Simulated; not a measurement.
Species: Ru V. Configuration: [Ar] 3d10 4s2 4p4 4d4 5d2 (not the ground configuration). All-electron calculation, scalar-relativistic Kohn-Sham, PBE, spin-polarised, spherical densities, finite nucleus; open shells are filled with parallel spins first (spin-orbit coupling, left out, can overturn this in heavy ions); Fermi nuclear charge, rms radius 4.4809 fm. Program: a radial shooting solver on a logarithmic mesh with Libxc functionals.

Unscreened Slater integrals over Kohn-Sham orbitals (eV). They are taken over the spin-up orbitals.

| integral | value |
|---|---|
| F0(5d,5d) | 7.9369 |
| F2(5d,5d) | 4.3042 |
| F4(5d,5d) | 2.9696 |
| F0(5d,4d) | 9.9876 |
| F2(5d,4d) | 2.6937 |
| F4(5d,4d) | 1.2833 |
| G0(5d,4d) | 0.67843 |
| G2(5d,4d) | 0.85151 |
| G4(5d,4d) | 0.70964 |
| F0(5d,4p) | 10.210 |
| F2(5d,4p) | 2.3774 |
| G1(5d,4p) | 1.0420 |
| G3(5d,4p) | 0.80643 |
| F0(5d,4s) | 10.303 |
| G2(5d,4s) | 1.0141 |
| F0(4d,4d) | 19.551 |
| F2(4d,4d) | 10.084 |
| F4(4d,4d) | 6.7339 |
| F0(4d,4p) | 21.080 |
| F2(4d,4p) | 10.793 |
| G1(4d,4p) | 13.644 |
| G3(4d,4p) | 8.4797 |
| F0(4d,4s) | 21.687 |
| G2(4d,4s) | 10.254 |
| F0(4p,4p) | 23.084 |
| F2(4p,4p) | 12.248 |
| F0(4p,4s) | 23.909 |
| G1(4p,4s) | 16.348 |
| F0(4s,4s) | 24.849 |

Derived for the open shells (J is the average intra-shell exchange parameter used in DFT+U). 4p: J = F2/5 = 2.450 eV. 4d: Racah B = F2/49 - 5 F4/441 = 0.1295 eV, C = 35 F4/441 = 0.5344 eV, C/B = 4.13, F4/F2 = 0.668, J = (F2 + F4)/14 = 1.201 eV. 5d: Racah B = F2/49 - 5 F4/441 = 0.05417 eV, C = 35 F4/441 = 0.2357 eV, C/B = 4.35, F4/F2 = 0.690, J = (F2 + F4)/14 = 0.5196 eV.

Timing: the calculation behind this took 0.27 s of wall time on one thread (processor not recorded).
